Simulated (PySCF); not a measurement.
Isomers of C8H7F3O.

All values: PBE0/pcSseg-1 (PySCF) at GFN2-xTB geometries, gas phase, one conformer each.

**Question.** Rank by dipole moment, lowest first.
A. `[OH:1][C@@H:2]([c:3]1[cH:4][cH:5][cH:6][cH:7][cH:8]1)[C:9]([F:10])([F:11])[F:12]` with H–O1–C2–C3 -177°, O1–C2–C3–C4 32° (CF3CH(OH)Ph)
B. `[F:1][C:2]([F:3])([F:4])[O:5][C:6]1=[CH:7][CH:8]=[CH:9][CH2:10][CH:11]=[CH:12]1` with C2–O5–C6–C7 6°, C6–C7–C8–C9 -34°, C8–C9–C10–C11 70°, C9–C10–C11–C12 -70°, O5–C6–C12–C11 -153°
C. `[CH2:1]=[C:2]1[CH:3]=[C:4]([C:5]([F:6])([F:7])[F:8])/[C:9]1=[CH:10]\[O:11][CH3:12]` with C9–C10–O11–C12 180°
D. `[O:1]=[C:2]1[CH:3]=[CH:4][C@H:5]([C:6]([F:7])=[C:8]([F:9])[F:10])[CH2:11][CH2:12]1` with C4–C5–C6–F7 -62°, O1–C2–C3–C4 180°, C3–C4–C5–C6 147°, C4–C5–C11–C12 -53°, C5–C11–C12–C2 58°
E. `[CH2:1]=[C:2]1[CH:3]=[C:4]([C:5]([F:6])([F:7])[F:8])/[C:9]1=[CH:10]/[O:11][CH3:12]` with C9–C10–O11–C12 -179°
F. `[F:1][C:2]([F:3])([F:4])[CH2:5][O:6][c:7]1[cH:8][cH:9][cH:10][cH:11][cH:12]1` with C2–C5–O6–C7 82°, C5–O6–C7–C8 -174° (CF3CH2OPh)

**Answer.** A (1.41 D), F (1.84 D), D (2.26 D), E (2.68 D), B (3.30 D), C (3.76 D).

**Question.** Rank by the highest IAO charge on any atom, highest value first.
A. `[O:1]=[C:2]1[CH:3]=[CH:4][C@H:5]([C:6]([F:7])=[C:8]([F:9])[F:10])[CH2:11][CH2:12]1` with C4–C5–C6–F7 -62°, O1–C2–C3–C4 180°, C3–C4–C5–C6 147°, C4–C5–C11–C12 -53°, C5–C11–C12–C2 58°
B. `[O:1]=[C:2]([C@@H:3]1[C@H:4]2[CH:5]=[CH:6][CH2:7][C@@H:8]12)[C:9]([F:10])([F:11])[F:12]` with O1–C2–C3–C4 34°
C. `[F:1][C:2]([F:3])([F:4])[O:5][C:6]1=[CH:7][CH:8]=[CH:9][CH2:10][CH:11]=[CH:12]1` with C2–O5–C6–C7 6°, C6–C7–C8–C9 -34°, C8–C9–C10–C11 70°, C9–C10–C11–C12 -70°, O5–C6–C12–C11 -153°
D. `[OH:1][C@@H:2]([c:3]1[cH:4][cH:5][cH:6][cH:7][cH:8]1)[C:9]([F:10])([F:11])[F:12]` with H–O1–C2–C3 -177°, O1–C2–C3–C4 32°
E. `[CH2:1]=[C:2]1[CH:3]=[C:4]([C:5]([F:6])([F:7])[F:8])/[C:9]1=[CH:10]\[O:11][CH3:12]` with C9–C10–O11–C12 180°
F. `[F:1][C:2]1=[CH:3][CH2:4][C:5]([O:6][CH:7]([F:8])[F:9])=[CH:10][CH:11]=[CH:12]1` with C4–C5–O6–C7 -158°, C5–O6–C7–F8 -84°, C2–C3–C4–C5 67°, C3–C4–C5–O6 111°, C5–C10–C11–C12 33°, F1–C2–C12–C11 147°

**Answer.** C (+0.949 e), E (+0.802 e), D (+0.786 e), B (+0.763 e), F (+0.610 e), A (+0.499 e).

**Question.** Rank by LUMO energy, lowest first.
A. `[O:1]=[C:2]1[CH:3]=[CH:4][C@H:5]([C:6]([F:7])=[C:8]([F:9])[F:10])[CH2:11][CH2:12]1` with C4–C5–C6–F7 -62°, O1–C2–C3–C4 180°, C3–C4–C5–C6 147°, C4–C5–C11–C12 -53°, C5–C11–C12–C2 58°
B. `[F:1][C:2]([F:3])([F:4])[O:5][C:6]1=[CH:7][CH:8]=[CH:9][CH2:10][CH:11]=[CH:12]1` with C2–O5–C6–C7 6°, C6–C7–C8–C9 -34°, C8–C9–C10–C11 70°, C9–C10–C11–C12 -70°, O5–C6–C12–C11 -153°
C. `[OH:1][c:2]1[cH:3][cH:4][c:5]([CH2:6][C:7]([F:8])([F:9])[F:10])[cH:11][cH:12]1` with H–O1–C2–C3 1°, C4–C5–C6–C7 -86°
D. `[F:1][C:2]1=[CH:3][CH2:4][C:5]([O:6][CH:7]([F:8])[F:9])=[CH:10][CH:11]=[CH:12]1` with C4–C5–O6–C7 -158°, C5–O6–C7–F8 -84°, C2–C3–C4–C5 67°, C3–C4–C5–O6 111°, C5–C10–C11–C12 33°, F1–C2–C12–C11 147°
E. `[O:1]=[C:2]([C@@H:3]1[C@H:4]2[CH:5]=[CH:6][CH2:7][C@@H:8]12)[C:9]([F:10])([F:11])[F:12]` with O1–C2–C3–C4 34°
F. `[CH2:1]=[C:2]([c:3]1[cH:4][c:5]1=[O:6])[C@H:7]([CH3:8])[C:9]([F:10])([F:11])[F:12]` with C1–C2–C3–C4 -176°, C1–C2–C7–C8 -120°

**Answer.** F (-2.16 eV), A (-1.83 eV), E (-1.62 eV), D (-1.47 eV), B (-1.23 eV), C (-0.48 eV).

All values together:

| SMILES | μ (D) | HOMO (eV) | LUMO (eV) | lowest IAO charge (e) | highest IAO charge (e) | lowest Hirshfeld charge (e) | highest Hirshfeld charge (e) |
| --- | --- | --- | --- | --- | --- | --- | --- |
| FC(F)(F)COc1ccccc1 | 1.84 | -6.84 | -0.38 | -0.331 (O) | +0.795 (C) | -0.108 (O) | +0.254 (C) |
| O=C([C@@H]1[C@H]2C=CC[C@H]21)C(F)(F)F | 3.90 | -7.33 | -1.62 | -0.392 (O) | +0.763 (C) | -0.217 (O) | +0.251 (C) |
| C=C(c1cc1=O)[C@H](C)C(F)(F)F | 4.37 | -6.87 | -2.16 | -0.449 (O) | +0.804 (C) | -0.285 (O) | +0.262 (C) |
| O=C1C=C[C@H](C(F)=C(F)F)CC1 | 2.26 | -7.39 | -1.83 | -0.411 (O) | +0.499 (C) | -0.240 (O) | +0.154 (C) |
| Oc1ccc(CC(F)(F)F)cc1 | 2.69 | -6.73 | -0.48 | -0.471 (O) | +0.810 (C) | -0.183 (O) | +0.259 (C) |
| FC(F)(F)OC1=CC=CCC=C1 | 3.30 | -6.90 | -1.23 | -0.323 (O) | +0.949 (C) | -0.116 (O) | +0.315 (C) |
| C=C1C(C(F)(F)F)=C/C1=C/OC | 5.25 | -6.46 | -1.38 | -0.329 (C) | +0.799 (C) | -0.107 (F) | +0.255 (C) |
| FC1=CCC(OC(F)F)=CC=C1 | 1.37 | -6.92 | -1.47 | -0.315 (O) | +0.610 (C) | -0.109 (F) | +0.208 (C) |
| Cc1cccc(OC(F)(F)F)c1 | 3.17 | -7.36 | -0.59 | -0.426 (C) | +0.949 (C) | -0.113 (C/O) | +0.316 (C) |
| O[C@@H](c1ccccc1)C(F)(F)F | 1.41 | -7.48 | -0.52 | -0.530 (O) | +0.786 (C) | -0.204 (O) | +0.248 (C) |
| C=C1C=C(C(F)(F)F)/C1=C/OC | 2.68 | -6.38 | -1.44 | -0.324 (C) | +0.799 (C) | -0.104 (F) | +0.257 (C) |
| C=C1C=C(C(F)(F)F)/C1=C\OC | 3.76 | -6.40 | -1.45 | -0.336 (C) | +0.802 (C) | -0.106 (C) | +0.256 (C) |

Conformers: `[F:1][C:2]([F:3])([F:4])[CH2:5][O:6][c:7]1[cH:8][cH:9][cH:10][cH:11][cH:12]1` with C2–C5–O6–C7 82°, C5–O6–C7–C8 -174°; `[O:1]=[C:2]([C@@H:3]1[C@H:4]2[CH:5]=[CH:6][CH2:7][C@@H:8]12)[C:9]([F:10])([F:11])[F:12]` with O1–C2–C3–C4 34°; `[CH2:1]=[C:2]([c:3]1[cH:4][c:5]1=[O:6])[C@H:7]([CH3:8])[C:9]([F:10])([F:11])[F:12]` with C1–C2–C3–C4 -176°, C1–C2–C7–C8 -120°; `[O:1]=[C:2]1[CH:3]=[CH:4][C@H:5]([C:6]([F:7])=[C:8]([F:9])[F:10])[CH2:11][CH2:12]1` with C4–C5–C6–F7 -62°, O1–C2–C3–C4 180°, C3–C4–C5–C6 147°, C4–C5–C11–C12 -53°, C5–C11–C12–C2 58°; `[OH:1][c:2]1[cH:3][cH:4][c:5]([CH2:6][C:7]([F:8])([F:9])[F:10])[cH:11][cH:12]1` with H–O1–C2–C3 1°, C4–C5–C6–C7 -86°; `[F:1][C:2]([F:3])([F:4])[O:5][C:6]1=[CH:7][CH:8]=[CH:9][CH2:10][CH:11]=[CH:12]1` with C2–O5–C6–C7 6°, C6–C7–C8–C9 -34°, C8–C9–C10–C11 70°, C9–C10–C11–C12 -70°, O5–C6–C12–C11 -153°; `[CH2:1]=[C:2]1[C:3]([C:4]([F:5])([F:6])[F:7])=[CH:8]/[C:9]1=[CH:10]/[O:11][CH3:12]` with C9–C10–O11–C12 180°; `[F:1][C:2]1=[CH:3][CH2:4][C:5]([O:6][CH:7]([F:8])[F:9])=[CH:10][CH:11]=[CH:12]1` with C4–C5–O6–C7 -158°, C5–O6–C7–F8 -84°, C2–C3–C4–C5 67°, C3–C4–C5–O6 111°, C5–C10–C11–C12 33°, F1–C2–C12–C11 147°; `[CH3:1][c:2]1[cH:3][cH:4][cH:5][c:6]([O:7][C:8]([F:9])([F:10])[F:11])[cH:12]1` with C5–C6–O7–C8 0°; `[OH:1][C@@H:2]([c:3]1[cH:4][cH:5][cH:6][cH:7][cH:8]1)[C:9]([F:10])([F:11])[F:12]` with H–O1–C2–C3 -177°, O1–C2–C3–C4 32°; `[CH2:1]=[C:2]1[CH:3]=[C:4]([C:5]([F:6])([F:7])[F:8])/[C:9]1=[CH:10]/[O:11][CH3:12]` with C9–C10–O11–C12 -179°; `[CH2:1]=[C:2]1[CH:3]=[C:4]([C:5]([F:6])([F:7])[F:8])/[C:9]1=[CH:10]\[O:11][CH3:12]` with C9–C10–O11–C12 180°.

Cost: 12 timed runs behind this (PBE0/pcSseg-1 NMR shielding; inputs of 19 atoms) took 38 to 90 s of wall time each (median 51 s), on one thread of Arm Neoverse N1 (where recorded). Some hosts were shared with other jobs.
